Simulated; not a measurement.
All-electron atom: Cs III in [Kr] 4d10 5s2 5p5 (the NIST ground configuration).

All-electron calculation, scalar-relativistic Kohn-Sham, PW91, spin-polarised, spherical densities, point nucleus; open shells are filled with parallel spins first (spin-orbit coupling, left out, can overturn this in heavy ions). Program: a radial shooting solver on a logarithmic mesh with Libxc functionals.

Energy parts (eV):
| part | energy |
|---|---|
| total | -211894.14 |
| kinetic | 223261.79 |
| electron-nucleus | -511861.16 |
| Hartree | 81944.94 |
| exchange-correlation | -5239.71 |

Orbitals (lengths in bohr, moments of r in powers of bohr; r(max) is where P^2 peaks):
| orbital | occ. | eigenvalue (eV) | <r^4> | r(max) | <r> |
|---|---|---|---|---|---|
| 1s up | 1 | -35821.46 | 2.245e-06 | 0.01678 | 0.02611 |
| 1s down | 1 | -35821.41 | 2.245e-06 | 0.01678 | 0.02611 |
| 2s up | 1 | -5633.534 | 0.0003776 | 0.09488 | 0.1121 |
| 2s down | 1 | -5633.510 | 0.0003776 | 0.09488 | 0.1121 |
| 2p up | 3 | -5055.566 | 0.0002742 | 0.07618 | 0.09820 |
| 2p down | 3 | -5055.524 | 0.0002742 | 0.07618 | 0.09820 |
| 3s up | 1 | -1184.719 | 0.01584 | 0.2725 | 0.2990 |
| 3s down | 1 | -1184.677 | 0.01584 | 0.2725 | 0.2990 |
| 3p up | 3 | -998.7403 | 0.01659 | 0.2666 | 0.2970 |
| 3p down | 3 | -998.6921 | 0.01659 | 0.2666 | 0.2970 |
| 3d up | 5 | -725.6949 | 0.01417 | 0.2204 | 0.2735 |
| 3d down | 5 | -725.6487 | 0.01417 | 0.2204 | 0.2735 |
| 4s up | 1 | -237.3522 | 0.4336 | 0.6424 | 0.6945 |
| 4s down | 1 | -237.2547 | 0.4333 | 0.6425 | 0.6945 |
| 4p up | 3 | -177.8737 | 0.5833 | 0.6727 | 0.7392 |
| 4p down | 3 | -177.7729 | 0.5820 | 0.6728 | 0.7390 |
| 4d up | 5 | -91.3013 | 1.102 | 0.7203 | 0.8359 |
| 4d down | 5 | -91.1601 | 1.093 | 0.7203 | 0.8348 |
| 5s up | 1 | -43.0653 | 15.63 | 1.533 | 1.704 |
| 5s down | 1 | -42.3140 | 15.67 | 1.528 | 1.703 |
| 5p up | 3 | -29.1969 | 29.95 | 1.746 | 1.983 |
| 5p down | 2 | -28.4262 | 30.62 | 1.744 | 1.989 |
| 6s up | 0 | -12.1920 | 443.6 | 3.782 | 4.006 |
| 6s down | 0 | -11.9463 | 457.3 | 3.809 | 4.035 |
| 4f up | 0 | -7.7300 | 113.2 | 0.9678 | 2.109 |
| 4f down | 0 | -7.2696 | 130.7 | 0.9549 | 2.156 |

The highest occupied level is 5p down at -28.426 eV. Spin moment in Bohr magnetons: 1.

Cost: the run behind this took 0.33 s on one thread (processor not recorded).
